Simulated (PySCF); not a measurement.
trans-PtH(PF3)2(CN), CHF6NP2Pt (singlet state).
SMILES: `[H][Pt]([C]#N)(<-[P](F)(F)F)<-[P](F)(F)F`

Method: PBE0-D3(BJ)/def2-SVP geometry optimisation, gas phase, def2 core potentials past Kr (PySCF).

Masses are those of the commonest isotopes; rigid-rotor values at the optimised geometry. 

Q: Give the principal moments of inertia and the rotational constants in MHz.

A: Ia = 411.63, Ib = 1411.86, Ic = 1602.53 u·Å²; 505379 MHz·u·Å²/I gives A = 1228, B = 358.0, C = 315.4 MHz.

Q: Classify the top.

A: A near-prolate asymmetric top. Ray's parameter κ = (2B − A − C)/(A − C) = -0.907; −1 is the prolate and +1 the oblate limit.

Q: Is it planar, by Δ = Ic − Ia − Ib?

A: Not planar: Δ = Ic − Ia − Ib = -220.96 u·Å². For a rigid frame Δ = −2 Σ m c², so Σ m c² = 110.48 u·Å² lies off the ab plane: 0.00 from hydrogen and 110.48 from heavier atoms. The atom farthest from that plane is 1.28 Å away.

Q: Give the other two planar moments, Paa and Pbb, and the rms extents of the mass along the axes.

A: Paa = Σ m a² = (Ib + Ic − Ia)/2 = 1301.38 and Pbb = Σ m b² = (Ia + Ic − Ib)/2 = 301.15 u·Å². With the mass M = 397.91 u, the rms extents √(P/M) along a, b and c are 1.81, 0.87, 0.53 Å.

Q: Give the coordinates in the principal-axis frame, origin at the centre of mass.

A: The sense of each axis is arbitrary; atoms in the order of the calculation.
```json
{"atom": "Pt1", "mass (u)": "194.965", "a (Å)": "0.001", "b (Å)": "0.123", "c (Å)": "-0.015"}
{"atom": "H2", "mass (u)": "1.008", "a (Å)": "0.012", "b (Å)": "1.738", "c (Å)": "-0.038"}
{"atom": "P3", "mass (u)": "30.974", "a (Å)": "2.226", "b (Å)": "0.212", "c (Å)": "0.009"}
{"atom": "F4", "mass (u)": "18.998", "a (Å)": "2.932", "b (Å)": "1.596", "c (Å)": "0.218"}
{"atom": "F5", "mass (u)": "18.998", "a (Å)": "2.974", "b (Å)": "-0.278", "c (Å)": "-1.276"}
{"atom": "F6", "mass (u)": "18.998", "a (Å)": "2.967", "b (Å)": "-0.620", "c (Å)": "1.109"}
{"atom": "C7", "mass (u)": "12.000", "a (Å)": "-0.022", "b (Å)": "-1.922", "c (Å)": "0.003"}
{"atom": "N8", "mass (u)": "14.003", "a (Å)": "-0.036", "b (Å)": "-3.085", "c (Å)": "0.004"}
{"atom": "P9", "mass (u)": "30.974", "a (Å)": "-2.221", "b (Å)": "0.222", "c (Å)": "0.008"}
{"atom": "F10", "mass (u)": "18.998", "a (Å)": "-2.989", "b (Å)": "-0.513", "c (Å)": "-1.141"}
{"atom": "F11", "mass (u)": "18.998", "a (Å)": "-2.933", "b (Å)": "1.617", "c (Å)": "-0.055"}
{"atom": "F12", "mass (u)": "18.998", "a (Å)": "-2.933", "b (Å)": "-0.381", "c (Å)": "1.265"}
```

Q: Where do the levels up to J = 4 lie, in MHz?

A: Above 0(0,0):
J = 1: 1(0,1) 673, 1(1,1) 1543, 1(1,0) 1586
J = 2: 2(0,2) 2018, 2(1,2) 2847, 2(1,1) 2975, 2(2,1) 5584, 2(2,0) 5586
J = 3: 3(0,3) 4032, 3(1,3) 4802, 3(1,2) 5058, 3(2,2) 7604, 3(2,1) 7612, 3(3,1) 12061, 3(3,0) 12061
J = 4: 4(0,4) 6710, 4(1,4) 7407, 4(1,3) 7833, 4(2,3) 10296, 4(2,2) 10319, 4(3,2) 14757, 4(3,1) 14757, 4(4,1) 20992, 4(4,0) 20992
Those of J = 1 are B + C, A + C and A + B.

Q: Predict some low-J microwave lines.

A: The dipole components are |μa| = 0.05 D, |μb| = 4.71 D, |μc| = 0.01 D. The squared components, which scale the intensities, stand as 0.00 : 1.00 : 0.00 (a : b : c). Some lines, for components of 0.1 D or more:

| type | branch | J(Ka,Kc) | MHz | lower level (cm⁻¹) |
| --- | --- | --- | --- | --- |
| b | Q | 1(1,0) ← 1(0,1) | 912 | 0.022 |
| b | Q | 3(1,2) ← 3(0,3) | 1025 | 0.135 |
| b | R | 3(0,3) ← 2(1,2) | 1185 | 0.095 |
| b | R | 1(1,1) ← 0(0,0) | 1543 | 0.000 |
| b | Q | 5(2,3) ← 5(1,4) | 2413 | 0.377 |
| b | Q | 4(2,2) ← 4(1,3) | 2486 | 0.261 |
| b | Q | 3(2,1) ← 3(1,2) | 2554 | 0.169 |
| b | R | 3(1,3) ← 2(0,2) | 2784 | 0.067 |
| b | Q | 3(2,2) ← 3(1,3) | 2802 | 0.160 |
| b | Q | 4(2,3) ← 4(1,4) | 2889 | 0.247 |
| b | Q | 5(2,4) ← 5(1,5) | 2998 | 0.356 |
| b | R | 5(1,5) ← 4(0,4) | 3951 | 0.224 |
| b | Q | 5(3,2) ← 5(2,3) | 4417 | 0.457 |
| b | Q | 5(3,3) ← 5(2,4) | 4469 | 0.456 |
| b | R | 5(2,4) ← 4(1,3) | 5826 | 0.261 |
| b | Q | 5(4,1) ← 5(3,2) | 6232 | 0.605 |
| b | Q | 5(4,2) ← 5(3,3) | 6233 | 0.605 |
| b | Q | 4(4,1) ← 4(3,2) | 6235 | 0.492 |
| b | R | 4(3,2) ← 3(2,1) | 7145 | 0.254 |
| b | R | 5(3,2) ← 4(2,3) | 7833 | 0.343 |
| b | Q | 5(5,1) ← 5(4,2) | 8017 | 0.813 |
| b | R | 4(4,0) ← 3(3,1) | 8931 | 0.402 |
| b | R | 5(4,2) ← 4(3,1) | 9605 | 0.492 |
| b | R | 5(4,1) ← 4(3,2) | 9605 | 0.492 |
| b | R | 5(5,0) ← 4(4,1) | 11387 | 0.700 |

No frequency check. No vibrational averaging or centrifugal distortion is included, and the geometry carries the error of its method. Quadrupole hyperfine structure (14N) is left out.

The run took 9.9 min on one thread of an Arm Neoverse V2, shared host with 96 logical CPUs at a one-minute load of 56, and the process peaked at 0.94 GiB of memory. This is the geometry optimisation.
